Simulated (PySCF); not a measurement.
# A survey of $^{33}$S NMR shifts

PySCF 2.14.0 with density-fitted response routines calculation with PBE0/pcSseg-1 with gauge-including orbitals and geometry from PBE0-D3(BJ)/def2-SVP; single conformer, non-relativistic Hamiltonian, no solvent, averaged over atoms made equivalent by symmetry, fast rotation or ring inversion.

Shieldings were converted by a linear fit to measured shifts: $^{33}$S: δ = 137.62 − 0.912σ (rms 32.3 ppm, 18 shifts vs sulfate, solution or neat liquid). A few per cent of atoms miss by over 2 rms, more outside the fitted compound classes.

**Question.** Give the $^{33}$S shifts of `CSS`.

**Answer.** 
| compound | environment | δ (ppm) |
| --- | --- | --- |
| [CH3:1][S:2][SH:3] | S2: disulfide sulfur | -329 |
| [CH3:1][S:2][SH:3] | S3: sulfur bonded to S, H | -331 |

**Question.** Order these by $^{33}$S shift, lowest first.
A. C1C[S][GeH2][S]1
B. [SiH3]S[SiH2]P
C. CSc1ccnn1C1CC1

**Answer.** B (-583 ppm, sulfur bonded to 2 Si), A (-430 ppm, sulfur bonded to C, Ge, in a 5-membered ring), C (-345 ppm, sulfide sulfur).

Relativistic effects, spin–orbit coupling among them, are left out; they matter for the fourth-row atoms present and their neighbours.

Time and hardware: 4 timed runs behind this (PBE0/pcSseg-1 NMR shielding; inputs of 7 to 20 atoms) needed 3.7 to 46 s of wall time each, on one thread of Arm Neoverse V1 or Arm Neoverse V2 (where recorded). Some hosts were shared, so the times are rough.
